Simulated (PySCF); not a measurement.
A series of related molecules.

All values: B3LYP/def2-SVPD (PySCF) at GFN2-xTB geometries, gas phase, one conformer each. Core orbitals are frozen in the response; Δα² is half the sum of the squared differences of the principal polarisabilities.

Question: Rank by mean static polarisability, lowest first.
A. `C#C[SiH2]P[SiH2]SC`
B. `C[SiH2]P[SiH2]SC`
C. `C([SiH2]P[SiH2]SC)=C`

Answer: B (19.66 Å³), A (20.23 Å³), C (21.63 Å³).

Question: Rank by HOMO–LUMO gap, highest first.
A. `C=C[SiH2]P[SiH2]SC`
B. `C[SiH2]P[SiH2]SC`
C. `C#C[SiH2]P[SiH2]SC`

Answer: B (6.04 eV), C (5.88 eV), A (5.54 eV).

Question: Rank by polarisability anisotropy Δα, highest first.
A. `[CH3:1][S:2][SiH2:3][PH:4][SiH2:5][PH2:6]` with C1–S2–Si3–P4 21°, S2–Si3–P4–Si5 -170°, Si3–P4–Si5–P6 -53°, P4–Si5–P6–H -61° and -155°
B. `[CH2:1]=[CH:2][SiH2:3][PH:4][SiH2:5][S:6][CH3:7]` with C1–C2–Si3–P4 -129°, C2–Si3–P4–Si5 158°, Si3–P4–Si5–S6 -157°, P4–Si5–S6–C7 -43°
C. `[CH:1]#[C:2][SiH2:3][PH:4][SiH2:5][S:6][CH3:7]` with C2–Si3–P4–Si5 -52°, Si3–P4–Si5–S6 -68°, P4–Si5–S6–C7 -42°

Answer: B (11.06 Å³), A (9.48 Å³), C (4.45 Å³).

All values together:

| SMILES | formula | μ (D) | HOMO (eV) | LUMO (eV) | α (Å³) | Δα (Å³) | electrons | α per electron (Å³) |
| --- | --- | --- | --- | --- | --- | --- | --- | --- |
| C#C[SiH2]P[SiH2]SC | C3H9PSSi2 | 0.92 | -6.55 | -0.67 | 20.23 | 4.45 | 86 | 0.235 |
| C[SiH2]P[SiH2]SC | C2H11PSSi2 | 1.98 | -6.48 | -0.44 | 19.66 | 9.40 | 82 | 0.240 |
| CS[SiH2]P[SiH2]P | CH10P2SSi2 | 1.99 | -6.57 | -0.65 | 21.58 | 9.48 | 90 | 0.240 |
| C=C[SiH2]P[SiH2]SC | C3H11PSSi2 | 1.80 | -6.51 | -0.97 | 21.63 | 11.06 | 88 | 0.246 |

Conformers: `[CH:1]#[C:2][SiH2:3][PH:4][SiH2:5][S:6][CH3:7]` with C2–Si3–P4–Si5 -52°, Si3–P4–Si5–S6 -68°, P4–Si5–S6–C7 -42°; `[CH3:1][SiH2:2][PH:3][SiH2:4][S:5][CH3:6]` with C1–Si2–P3–Si4 -163°, Si2–P3–Si4–S5 167°, P3–Si4–S5–C6 45°; `[CH3:1][S:2][SiH2:3][PH:4][SiH2:5][PH2:6]` with C1–S2–Si3–P4 21°, S2–Si3–P4–Si5 -170°, Si3–P4–Si5–P6 -53°, P4–Si5–P6–H -61° and -155°; `[CH2:1]=[CH:2][SiH2:3][PH:4][SiH2:5][S:6][CH3:7]` with C1–C2–Si3–P4 -129°, C2–Si3–P4–Si5 158°, Si3–P4–Si5–S6 -157°, P4–Si5–S6–C7 -43°.

Time and hardware: 4 timed runs behind this (TDDFT B3LYP/def2-SVPD; inputs of 16 to 18 atoms) needed 76 s to 1.7 min of wall time each, on one thread of Arm Neoverse N1. The hosts were shared, so the times are rough.
